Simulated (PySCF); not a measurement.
Al2(mu-Br)2(H)4 (Al₂Br₂H₄), SMILES [AlH2][Br].[AlH2][Br] (of the two monomers; the molecule is their bridged dimer), neutral, multiplicity 1.

Coordinates come from a PBE0-D3(BJ)/def2-SVP optimisation. The isomer is the one that the SMILES or the coordinates give; other isomers of the formula were not compared.

Calculation: ωB97X/def2-TZVP in PySCF.

```yaml
total_energy: -5635.77506 hartree
point_group: C2v
highest_occupied_level: -10.61 eV
lowest_empty_level: 0.88 eV
orbital_gap: 11.49 eV
dipole_moment: 0.01 D
quadrupole, principal values (traceless, Buckingham form, about the centre of nuclear charge): -6.44, 0.14, 6.30 D·Å
mean_static_polarisability: 91.8 bohr³ (13.61 Å³)
polarisability_principal_values: 77.6, 95.1, 102.7 bohr³
```
